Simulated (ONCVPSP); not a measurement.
# Pseudopotential generation for Ar: ONCV, PBE, scalar-relativistic.

ONCVPSP 4.0.1 input, shortened (lines: element, Z, core and valence counts, functional; n l f; lmax; l rc ep ncon nbas qcut; lloc lpopt rc5 dvloc0; l nproj debl; icmod fcfact rcfact), PBE, scalar-relativistic:

```
  Ar 18.00    3    2        4      upf
    1    0    2.00
    2    0    2.00
    2    1    6.00
    3    0    2.00
    3    1    6.00
    1
    0    1.10    0.00    4    8    7.70
    1    1.40    0.00    4    7    6.90
    1    5    1.40    0.00
    0    2    3.40
    1    0    3.90
    0    0.00    0.00
```

All-electron outer shells of the reference configuration (PBE, scalar-relativistic, ld1.x):

```
shell  level (eV)  outermost node (bohr)  outermost maximum (bohr)
   2s     -296.99                   0.12                      0.34
   2p     -229.89                      –                      0.28
   3s      -24.29                   0.52                      1.17
   3p      -10.27                   0.49                      1.30
```

Task: Does this generation succeed?

Result: No. ONCVPSP 4.0.1 stopped with "test_data: rc < rc(lloc) for l = 0. Not allowed.": the input breaks a rule of the program: no channel may have a smaller radius than the local channel.

The ONCVPSP run behind this lasted 0.03 s of wall time on one thread (processor not recorded).
